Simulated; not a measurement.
The numbers below are computed, except where a source is named.
Species: Ho XXIII. Configuration: [Ar] 3d10 4s1.75 4p6 4d9.25 (fractional occupations, a model configuration). Code: a radial shooting solver on a logarithmic mesh with Libxc functionals. Model: scalar-relativistic Kohn-Sham, LDA (Slater exchange, Perdew-Wang correlation), spin-polarised, spherical densities, finite nucleus; open shells are filled with parallel spins first (spin-orbit coupling, left out, can overturn this in heavy ions); Fermi nuclear charge, rms radius 5.2022 fm.

Local quantities along the radius. ELF = 1/(1 + alpha^2) is the electron localisation function; alpha = (tau - tau_W)/tau_unif compares the Pauli kinetic energy density with that of the uniform gas (summed over spins). tau is taken from the large components.

```
   r/bohr * ELF (the largest magnitude, 0.999, reaches the edge; | marks zero)
 0.001384 |                                                      *
 0.001759 |                                                      *
 0.002254 |                                                      *
 0.002888 |                                                      *
 0.003701 |                                                      *
 0.004705 |                                                      *
 0.006029 |                                                      *
 0.007726 |                                                      *
 0.009822 |                                                     *
  0.01259 |                                                   *
  0.01613 |                                             *
   0.0205 |                                 *
  0.02628 |                   *
  0.03367 |                  *
  0.04315 |                            *
  0.05485 |                                      *
  0.07029 |                                       *
  0.09007 |                           *
   0.1145 |                  *
   0.1467 |                            *
    0.188 |                                       *
    0.239 |                                   *
   0.3063 |            *
   0.3925 |                      *
    0.503 |                                          *
   0.6395 |                                         *
   0.8195 |                       *
     1.05 |  *
    1.335 *
    1.711 *
```

On this mesh the ELF has minima near r = 0.030, 0.11, 0.35 bohr, which separate the shells, and maxima near 0.062 (0.74), 0.21 (0.74), 0.57 (0.80).

Self-consistent cycle (total energy in hartree, residual of the potential): 1: -12322.25764, 6e+01; 2: -12377.47785, 4e+01; 3: -12411.63619, 1e+00; 4: -12411.78976, 6e-01; 5: -12411.74820, 5e-02; 6: -12411.74748, 4e-03; 7: -12411.74756, 9e-04; 8: -12411.74758, 2e-05; 9: -12411.74758, 8e-06; 10: -12411.74758, 4e-06; 11: -12411.74758, 3e-06; 12: -12411.74758, 2e-08; 13: -12411.74758, 2e-09.

The calculation behind this took 0.16 s on one thread (processor not recorded).
